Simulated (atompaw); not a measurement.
An all-electron radial function and its pseudo partner (Es)

Columns: radius, all-electron u(r) and pseudo u(r) of the 7p shell (level -17.02 eV) of einsteinium in the configuration [Xe] 4f14 5d10 5f10 6s2 6p6 6d0 7s0 7p0; PBE, scalar-relativistic, PAW (atompaw) scheme, atompaw 4.2.0.5.

| r (bohr) | all-electron | pseudo |
| --- | --- | --- |
| 0.098 | 0.1021 | -0.0184 |
| 0.196 | -0.1044 | -0.0719 |
| 0.294 | -0.0946 | -0.1555 |
| 0.392 | 0.0867 | -0.2617 |
| 0.490 | 0.1970 | -0.3808 |
| 0.588 | 0.1834 | -0.5021 |
| 0.687 | 0.0858 | -0.6161 |
| 0.785 | -0.0401 | -0.7106 |
| 0.883 | -0.1583 | -0.7791 |
| 0.981 | -0.2498 | -0.8161 |
| 1.079 | -0.3084 | -0.8192 |
| 1.177 | -0.3347 | -0.7887 |
| 1.275 | -0.3326 | -0.7277 |
| 1.373 | -0.3072 | -0.6414 |
| 1.471 | -0.2640 | -0.5364 |
| 1.569 | -0.2078 | -0.4199 |
| 1.667 | -0.1427 | -0.2990 |
| 1.765 | -0.0724 | -0.1800 |
| 1.863 | 0.0003 | -0.0679 |
| 1.962 | 0.0737 | 0.0353 |
| 2.060 | 0.1447 | 0.1259 |
| 2.158 | 0.2124 | 0.2052 |
| 2.256 | 0.2760 | 0.2742 |
| 2.354 | 0.3349 | 0.3347 |
| 2.452 | 0.3884 | 0.3885 |
| 2.550 | 0.4365 | 0.4365 |

Task: How many radial nodes do the two functions have?

Result: The all-electron 7p function has n − l − 1 = 5 (the table is too coarse to show those close to the nucleus); the pseudo-wave has 1, since 1 lower shell of the same l stays in the valence.

Task: Is the pseudo-wave norm-conserving?

Result: No, it belongs to a PAW set: the norm inside the radius is not constrained, and the difference is carried by the augmentation charge.

The atompaw run behind this took 8.1 s of wall time on one thread (processor not recorded).
